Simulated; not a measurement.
Consider the ligand exchange at the Si–O bond: `C=C[Si@@H](OC)O[Si@H](F)OC` + H–F → `C=C[SiH](F)OC` + `CO[SiH](O)F`.

Program: an electronic-structure code. Geometries: PBE0-D4/def2-TZVP. ΔE: electronic, gas phase. CCSD(T)/CBS adds triple-zeta CCSD(T) − MP2 to the extrapolated MP2 energy (def2 sets, frozen cores). This one scheme is used for every species. Functionals use def2-TZVPP. Each species was taken in one conformer, which may not be the lowest.

```
                     species  B2PLYP energy (Eh)
`C=C[Si@@H](OC)O[Si@H](F)OC`         -1063.43355
                         H–F          -100.43758
             `C=C[SiH](F)OC`          -582.98162
               `CO[SiH](O)F`          -580.89925
```

Task: Work out ΔE.

Result: ΔE = (-582.98162) + (-580.89925) − (-1063.43355) − (-100.43758) = -0.00974 Eh = -25.6 kJ/mol. CCSD(T)/CBS gives -12.7 kJ/mol.

Largest T1 diagnostic among the species: 0.012.

The D4 term adds +22.1 kJ/mol with B3LYP and +13.8 kJ/mol with PBE0; it sums over pairs of atoms, weighted by their polarisabilities, and B3LYP, whose exchange is more repulsive, gets the larger term. In def2-TZVPP, CCSD(T) changes the Hartree–Fock value by +17.8 kJ/mol (the triples alone add +2.7 kJ/mol) and MP2 changes it by +18.9 kJ/mol. From PBE to PBE0 (25 % exact exchange), in def2-TZVPP and without D4, ΔE moves by +3.8 kJ/mol.

B3LYP here is the variant with VWN-RPA as its local correlation; programs differ in this.

Wall-clock times of runs on species here (2 to 21 atoms): PBE0-D4/def2-TZVPP single point (4 runs), 0.15 to 19 s each on 2 to 4 threads, plus one NVIDIA H100 GPU for 2 of the runs; PBE0-D4/def2-TZVP vibrational analysis (2 runs), 1.2 s to 1.8 min each on 2 to 4 threads. The processor was AMD EPYC 7R13 (where recorded). Some hosts and some GPUs were shared with other jobs. The program was a development build.
